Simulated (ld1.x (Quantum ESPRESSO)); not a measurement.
# PBEsol TM dataset for osmium (Os), fully relativistic all-electron reference.

ld1.x (Quantum ESPRESSO) 7.5 input, shortened:

```
&input
   title='Os', zed=76., rel=2, dft='PBESOL', iswitch=3,
   config='[Xe] 4f14 5d6 6s2 6p0', rel_dist='average'
 /
 &inputp
   pseudotype=2, tm=.true., lloc=2,
   nlcc=.false.
 /
3
6S  1  0   2.00   0.00  1.80  1.80  0.0
6P  2  1   0.00   0.00  3.05  3.05  0.0
5D  3  2   6.00   0.00  2.50  2.50  0.0
 &test
   configts(1)='5d6 6s2 6p0'
 /
```

Open shells are filled in proportion to 2j + 1 (rel_dist='average').

All-electron outer shells of the reference configuration (PBEsol, scalar-relativistic, ld1.x):

| shell | level (eV) | outermost node (bohr) | outermost maximum (bohr) |
| --- | --- | --- | --- |
| 4f | -52.02 | – | 0.40 |
| 5p | -50.86 | 0.55 | 1.03 |
| 5d | -6.29 | 0.60 | 1.36 |
| 6s | -6.19 | 1.20 | 2.48 |
| 6p | -1.23 | 1.44 | 3.51 |

Results:

```
Cutoffs needed      : 35 Ry and 70 Ry (the cutoffs (Ry, on a coarse ladder) from which the occupation-weighted sum of valence levels, in a spherical-Bessel basis at the reference potential, stays within 10 and 1 mRy of its value at 400 Ry)
Ghost test          : ghost states, extra bound levels that the all-electron valence spectrum of the same l lacks: s at -32.6 eV, p3/2 at -5.9 eV; a true bound ghost makes a file unfit for plane-wave use (spherical-Bessel basis up to 400 Ry, 20 bohr box)
Configuration tests : 1 of 7 tests not solved or not reliable; not counted: 5d5 6s2 6p1 (an occupied level unbound or not found, printed error -1.1 eV)
```

Note: ghost states, extra bound levels that the all-electron valence spectrum of the same l lacks: s at -32.6 eV, p3/2 at -5.9 eV. A true bound ghost makes a file unfit for plane-wave use. The potential misses its own reference levels by up to 0.6 eV.

Generation and tests took about 5.7 s on one core of a shared server CPU.
